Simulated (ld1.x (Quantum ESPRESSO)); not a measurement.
# u(r) = r·R(r): atom against pseudo-atom (At (Z = 85))

Columns: radius, all-electron u(r) and pseudo u(r) of the 5d shell (level -39.62 eV) of astatine in the configuration [Xe] 4f14 5d10 6s2 6p5; PBE, scalar-relativistic, TM scheme, ld1.x (Quantum ESPRESSO) 7.5.

| r (bohr) | all-electron | pseudo |
| --- | --- | --- |
| 0.090 | 0.3871 | 0.0041 |
| 0.180 | -0.0428 | 0.0317 |
| 0.270 | -0.5167 | 0.0999 |
| 0.360 | -0.5022 | 0.2154 |
| 0.450 | -0.1782 | 0.3716 |
| 0.540 | 0.2239 | 0.5510 |
| 0.630 | 0.5763 | 0.7294 |
| 0.720 | 0.8333 | 0.8832 |
| 0.810 | 0.9914 | 0.9947 |
| 0.900 | 1.0664 | 1.0562 |
| 0.990 | 1.0782 | 1.0689 |
| 1.080 | 1.0467 | 1.0416 |
| 1.170 | 0.9876 | 0.9857 |
| 1.260 | 0.9128 | 0.9123 |
| 1.350 | 0.8309 | 0.8308 |
| 1.440 | 0.7476 | 0.7477 |
| 1.530 | 0.6668 | 0.6668 |
| 1.620 | 0.5906 | 0.5906 |
| 1.710 | 0.5203 | 0.5203 |
| 1.800 | 0.4564 | 0.4564 |
| 1.890 | 0.3988 | 0.3988 |
| 1.980 | 0.3475 | 0.3475 |
| 2.070 | 0.3021 | 0.3021 |
| 2.160 | 0.2621 | 0.2621 |
| 2.250 | 0.2270 | 0.2270 |
| 2.340 | 0.1963 | 0.1963 |

**Question.** How many radial nodes do the two functions have?

**Answer.** The all-electron 5d function has n − l − 1 = 2; the pseudo-wave has 0, since the states of the same l below it are removed with the core.

**Question.** At about which radius was the pseudo-wave matched?

**Answer.** 1.60 bohr. The columns agree to 0.0005 from 1.26 bohr on; several derivatives are matched, so the curves merge somewhat inside the radius.

**Question.** Is the pseudo-wave norm-conserving?

**Answer.** Yes: the TM scheme keeps the norm inside the radius equal to the all-electron one, which fixes the energy derivative of the logarithmic derivative at the level.

The run behind this took 2 s (wall time) on one thread (processor not recorded).
